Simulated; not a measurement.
He+, configuration 1s1 (the NIST ground configuration).

Calculated with a radial shooting solver on a logarithmic mesh with Libxc functionals: Dirac Kohn-Sham, PBEsol, spin-unpolarised, spherical densities, finite nucleus; Gaussian nuclear charge, rms radius 1.6755 fm.

Energy parts (hartree):
| part | energy |
|---|---|
| total | -1.88056 |
| kinetic | 1.86256 |
| electron-nucleus | -3.85913 |
| Hartree | 0.59773 |
| exchange-correlation | -0.48172 |

Orbitals (lengths in bohr, moments of r in powers of bohr; <r^-3> diverges for s and p1/2; r(90%) holds 90 % of the orbital's charge):
orbital  occ.  eigenvalue (hartree)  <r^-3>  r(90%)
1s1/2       1              -1.42014       -    1.41

The highest occupied level is 1s1/2 at -38.644 eV. The electron density at the nucleus is 2.398 e/bohr^3. The density falls to 0.001 e/bohr^3 at r = 2.04 bohr.

Run time: the calculation behind this needed 0.03 s on one thread of Intel Xeon Platinum 8375C. The host was shared with other jobs.
